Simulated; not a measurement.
Reactions of C$_{2}$H$_{3}$F$_{3}$Te, SMILES `C[Te]C(F)(F)F`.

Program: an electronic-structure code. Geometries: PBE0-D4/def2-TZVP. ΔE: electronic, gas phase. CCSD(T)/CBS adds triple-zeta CCSD(T) − MP2 to the extrapolated MP2 energy (def2 sets, frozen cores). This one scheme is used for every species, atoms too. No spin–orbit coupling; open shells (•) take unrestricted orbitals. Spin–orbit coupling would lower the free atoms: a little for C, F; strongly for Te. Elements past krypton have def2 core potentials. For As, Ga, Te outer-core shells are correlated without core-valence functions, so the limit isn't a true one: a few kJ/mol of doubt a bond, and 10 to 20 or more in all where bonds break to atoms. Scalar relativity is left out up to krypton. Each species was taken in one conformer, which may not be the lowest. Close contacts that the SMILES don't draw, and that count in the energies: S···Ga 2.84 Å in `[CH3][GaH][SiH2]S`.

```json
{"reaction": "`C[Te]C(F)(F)F` → 2 C• + 3 F• + 3 H• + Te•", "MP2/CBS(def2) (kJ/mol)": "3349", "CCSD(T)/CBS(def2) (kJ/mol)": "3240"}
{"reaction": "`C[Te]C(F)(F)F` + `S[SiH2][GaH2]` → `[CH3][GaH][SiH2]S` + `FC(F)(F)[TeH]`", "MP2/CBS(def2) (kJ/mol)": "-17", "CCSD(T)/CBS(def2) (kJ/mol)": "-17"}
{"reaction": "`C[Te]C(F)(F)F` + `O[AsH2]` → `C[Te][AsH]O` + trifluoromethane", "MP2/CBS(def2) (kJ/mol)": "-134", "CCSD(T)/CBS(def2) (kJ/mol)": "-125"}
{"reaction": "`C[Te]C(F)(F)F` + H₂ → `FC(F)(F)[TeH]` + CH₄", "MP2/CBS(def2) (kJ/mol)": "-41", "CCSD(T)/CBS(def2) (kJ/mol)": "-48"}
{"reaction": "`C[Te]C(F)(F)F` + `C=CF` → `C=C(F)[Te]C` + trifluoromethane", "MP2/CBS(def2) (kJ/mol)": "-29", "CCSD(T)/CBS(def2) (kJ/mol)": "-23"}
{"reaction": "`C[Te]C(F)(F)F` → `[CH2]` (triplet) + `FC(F)(F)[TeH]`", "MP2/CBS(def2) (kJ/mol)": "472", "CCSD(T)/CBS(def2) (kJ/mol)": "455"}
{"reaction": "`C[Te]C(F)(F)F` + `N[SiH2]F` → `C[Te][SiH](N)F` + trifluoromethane", "MP2/CBS(def2) (kJ/mol)": "-115", "CCSD(T)/CBS(def2) (kJ/mol)": "-107"}
{"reaction": "`C[Te]C(F)(F)F` + `N[SiH3]` → `CN[SiH3]` + `FC(F)(F)[TeH]`", "MP2/CBS(def2) (kJ/mol)": "67", "CCSD(T)/CBS(def2) (kJ/mol)": "60"}
{"reaction": "`C[Te]C(F)(F)F` + `OBO` → `OB(O)[Te]C(F)(F)F` + CH₄", "MP2/CBS(def2) (kJ/mol)": "-80", "CCSD(T)/CBS(def2) (kJ/mol)": "-77"}
{"reaction": "`C[Te]C(F)(F)F` → `F[C](F)F`• + `C[Te]`•", "MP2/CBS(def2) (kJ/mol)": "277", "CCSD(T)/CBS(def2) (kJ/mol)": "265"}
```

Largest T1 diagnostic: 0.014, for `F[C](F)F`•.

Wall times of runs on species here (2 to 11 atoms): PBE0-D4/def2-TZVP relaxation (20 runs), 0.15 s to 2.4 min each on 2 to 4 threads, plus one NVIDIA H100 GPU for 2 of the runs; PBE0-D4/def2-TZVP vibrational analysis (15 runs), 0.15 s to 3.3 min each on 2 to 4 threads. They ran on various AMD EPYC and Arm Neoverse processors (where recorded). Some hosts and some GPUs were shared, so the times are rough. The program was a development build.
